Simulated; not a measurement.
Values are calculated unless marked as measured or tabulated.
Pr, 59 electrons, occupied as [Kr] 4d10 4f3 5p6 6s2 5d2 (not the ground configuration). Level of theory: Dirac Kohn-Sham, exchange-only LDA, spin-unpolarised, spherical densities, finite nucleus; open shells fill j = l - 1/2 first; Fermi nuclear charge, rms radius 4.8919 fm (a radial shooting solver on a logarithmic mesh with Libxc functionals).

X-ray form factor f0, the Fourier transform of the density (f0(0) = 59):

sin(theta)/lambda (1/angstrom),f0 (electrons)
0.05,57.424
0.1,54.007
0.15,50.407
0.2,47.065
0.25,43.969
0.3,41.114
0.4,36.137
0.5,31.980
0.6,28.424
0.8,22.855
1,19.164
1.25,16.238
1.5,14.029
2,10.156

The run behind this took 0.19 s on one thread (processor not recorded).
